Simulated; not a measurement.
The numbers below are computed, except where a source is named.
The radium ion Ra+, configuration [Rn] 6d1 (not the ground configuration). Code: a radial shooting solver on a logarithmic mesh with Libxc functionals. Model: Dirac Kohn-Sham, LDA (Slater exchange, Perdew-Wang correlation), spin-unpolarised, spherical densities, point nucleus; open shells fill j = l - 1/2 first.

Normalised radial functions P(r) = r R(r) (large component), r in bohr:

r           5p3/2    5d3/2    5d5/2
0.00126    0.0037   0.0001   0.0000
0.001735   0.0067   0.0002   0.0001
0.00239    0.0119   0.0004   0.0001
0.003265   0.0207   0.0007   0.0003
0.004496   0.0359   0.0015   0.0008
0.006192   0.0609   0.0033   0.0019
0.008527   0.1002   0.0070   0.0047
0.01165    0.1562   0.0147   0.0106
0.01604    0.2318   0.0310   0.0239
0.02209    0.3139   0.0629   0.0514
0.03018    0.3669   0.1192   0.1020
0.04156    0.3316   0.2117   0.1887
0.05724    0.1391   0.3324   0.3074
0.07882   -0.2000   0.4310   0.4144
0.1077    -0.4847   0.4005   0.4065
0.1483    -0.3945   0.1277   0.1644
0.2042     0.1887  -0.3351  -0.2854
0.279      0.7145  -0.6305  -0.6105
0.3842     0.4382  -0.3690  -0.4106
0.5291    -0.5724   0.4014   0.3223
0.7286    -1.2741   1.0638   1.0102
0.9954    -1.0818   1.1115   1.1147
1.371     -0.4875   0.6882   0.7243
1.888     -0.1162   0.2612   0.2904
2.579     -0.0140   0.0602   0.0715
3.552     -0.0006   0.0069   0.0089
4.891     0.0000   0.0003   0.0005
6.736     0.0000   0.0000   0.0000
9.202     0.0000   0.0000   0.0000
12.67     0.0000   0.0000   0.0000

5p3/2: eigenvalue -153.62 eV, 3 radial nodes at r = 0.0660, 0.187, 0.447 bohr, <r> = 0.850 bohr, 90 % of the charge inside 1.21 bohr. 5d3/2: eigenvalue -76.808 eV, 2 radial nodes at r = 0.163, 0.454 bohr, <r> = 0.979 bohr, 90 % of the charge inside 1.44 bohr. 5d5/2: eigenvalue -71.227 eV, 2 radial nodes at r = 0.168, 0.467 bohr, <r> = 1.01 bohr, 90 % of the charge inside 1.48 bohr.

Cost: the calculation behind this needed 0.28 s of wall time on one thread (processor not recorded).
